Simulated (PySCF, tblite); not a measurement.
Compound: C5H13FSSi.
Cartesian coordinates in Å at the GFN2-xTB level; atoms count from 1:
```
atom  x, y, z in Å
C1     2.590    1.205   -0.276
S2     1.750    0.600    1.213
C3     0.259   -0.294    0.556
C4     0.695   -1.453   -0.327
C5    -0.438   -0.829    1.804
Si6   -0.839    0.981   -0.363
C7    -2.633    0.316   -0.480
F8    -2.648   -0.925   -1.087
H9     1.933    1.864   -0.836
H10    3.453    1.758    0.080
H11    2.919    0.371   -0.888
H12    1.211   -1.107   -1.220
H13    1.360   -2.119    0.223
H14   -0.179   -2.020   -0.644
H15    0.238   -1.472    2.364
H16   -0.746   -0.014    2.457
H17   -1.313   -1.411    1.524
H18   -0.357    1.175   -1.735
H19   -0.890    2.237    0.388
H20   -3.262    0.965   -1.091
H21   -3.112    0.188    0.493
```

Method used: PBE0/pcSseg-1 in PySCF (dipole) on a GFN2-xTB geometry, gas phase.

Take the most abundant isotopes and a rigid rotor. The values belong to one conformer with, in the numbering `[CH3:1][S:2][C:3]([CH3:4])([CH3:5])[SiH2:6][CH2:7][F:8]`, C1–S2–C3–C4 61°, S2–C3–Si6–C7 -159°, C3–Si6–C7–F8 -56°.

Task: Give the principal moments of inertia and the rotational constants in GHz.

Result: Ia = 218.46, Ib = 613.91, Ic = 662.83 u·Å²; 505379 MHz·u·Å²/I gives 2313, 823.2 and 762.5 MHz, that is A = 2.3133, B = 0.8232, C = 0.7625 GHz.

Task: What kind of rotor is it?

Result: A near-prolate asymmetric top. Ray's parameter κ = (2B − A − C)/(A − C) = -0.922; −1 is the prolate and +1 the oblate limit.

Task: Is it planar, by Δ = Ic − Ia − Ib?

Result: Not planar: Δ = Ic − Ia − Ib = -169.55 u·Å². For a rigid frame Δ = −2 Σ m c², so Σ m c² = 84.77 u·Å² lies off the ab plane: 24.14 from hydrogen and 60.64 from heavier atoms. The atom farthest from that plane is 2.16 Å away.

Task: Which types of transition are allowed, and where do some lines up to J = 2 fall?

Result: The dipole components are |μa| = 0.20 D, |μb| = 1.05 D, |μc| = 0.14 D. Intensities carry the squares of the components, which stand as 0.04 : 1.00 : 0.02 (a : b : c). Some lines, for components of 0.1 D or more:

```json
{"type": "c", "branch": "Q", "J(Ka,Kc)": "2(1,2) ← 2(0,2)", "MHz": "1431", "lower level (cm⁻¹)": "0.159"}
{"type": "c", "branch": "Q", "J(Ka,Kc)": "1(1,1) ← 1(0,1)", "MHz": "1490", "lower level (cm⁻¹)": "0.053"}
{"type": "a", "branch": "R", "J(Ka,Kc)": "1(0,1) ← 0(0,0)", "MHz": "1586", "lower level (cm⁻¹)": "0.000"}
{"type": "b", "branch": "Q", "J(Ka,Kc)": "2(1,1) ← 2(0,2)", "MHz": "1613", "lower level (cm⁻¹)": "0.159"}
{"type": "b", "branch": "R", "J(Ka,Kc)": "2(0,2) ← 1(1,1)", "MHz": "1679", "lower level (cm⁻¹)": "0.103"}
{"type": "a", "branch": "R", "J(Ka,Kc)": "2(1,2) ← 1(1,1)", "MHz": "3111", "lower level (cm⁻¹)": "0.103"}
{"type": "a", "branch": "R", "J(Ka,Kc)": "2(0,2) ← 1(0,1)", "MHz": "3170", "lower level (cm⁻¹)": "0.053"}
{"type": "c", "branch": "Q", "J(Ka,Kc)": "2(2,1) ← 2(1,1)", "MHz": "4470", "lower level (cm⁻¹)": "0.212"}
{"type": "b", "branch": "Q", "J(Ka,Kc)": "2(2,0) ← 2(1,1)", "MHz": "4472", "lower level (cm⁻¹)": "0.212"}
{"type": "b", "branch": "Q", "J(Ka,Kc)": "2(2,1) ← 2(1,2)", "MHz": "4653", "lower level (cm⁻¹)": "0.206"}
{"type": "b", "branch": "R", "J(Ka,Kc)": "2(2,1) ← 1(1,0)", "MHz": "7702", "lower level (cm⁻¹)": "0.105"}
```

Task: Estimate the classical rotational partition function at 10 K, 298.15 K and 500 K.

Result: Point group C1, symmetry number σ = 1; q = (√π/σ)·√((kT/h)³/(ABC)), k/h = 20836.6 MHz/K: 4420 at 10 K, 720000 at 298.15 K, 1560000 at 500 K.

Its GFN2-xTB frequencies are all real (lowest 20 cm⁻¹). These are rigid-rotor constants of the computed structure; measured ground-state constants (B0) also hold zero-point vibration. A rigid rotor knows nothing of internal rotation, which can split or shift real lines.

Wall times with 21 atoms in the input: PBE0/pcSseg-1 NMR shielding in PySCF, 77 s, on one thread of Arm Neoverse N1. The hosts were shared with other jobs.
